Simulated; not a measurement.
`FC1(F)C[SiH]1[SiH3]` + H₂ → `FC1(F)C[SiH2]1` + SiH₄  (hydrogenolysis of the Si–Si bond)

Gas-phase electronic energies from the program, PBE0-D4/def2-TZVP geometries. CCSD(T)/CBS is the MP2 limit (def2-TZVPP, def2-QZVPP) plus CCSD(T) − MP2 in def2-TZVPP, frozen cores. This one scheme is used for every species.

```json
{"level": "HF/def2-TZVPP", "ΔE (kJ/mol)": "-41.6"}
{"level": "MP2/def2-TZVPP", "ΔE (kJ/mol)": "-8.9"}
{"level": "CCSD(T)/def2-TZVPP", "ΔE (kJ/mol)": "-10.3"}
{"level": "CCSD/CBS(def2)", "ΔE (kJ/mol)": "-13.7"}
```

What does CCSD(T)/CBS give? (Estimate.)

The calculation gave: -7.4 kJ/mol. The listed levels differ from it by -34.2, -1.5, -2.9, -6.3 kJ/mol.

Largest T1 diagnostic among the species: 0.014.

In def2-TZVPP, CCSD(T) changes the Hartree–Fock value by +31.2 kJ/mol (the triples alone add +6.3 kJ/mol) and MP2 changes it by +32.7 kJ/mol. From PBE to PBE0 (25 % exact exchange), in def2-TZVPP and without D4, ΔE moves by −6.1 kJ/mol.

CCSD(T)/CBS has its own doubt, a few kJ/mol and more with outer-core shells, so smaller differences from it don't rank the levels.

Wall times of runs on species here: MP2/def2-QZVPP single point (2 runs), 4.1 to 30 s each. They ran on 2 threads of AMD EPYC 7R13 or Arm Neoverse V2, plus one NVIDIA H100 GPU for one of the runs. Shared hosts and GPUs; development build.
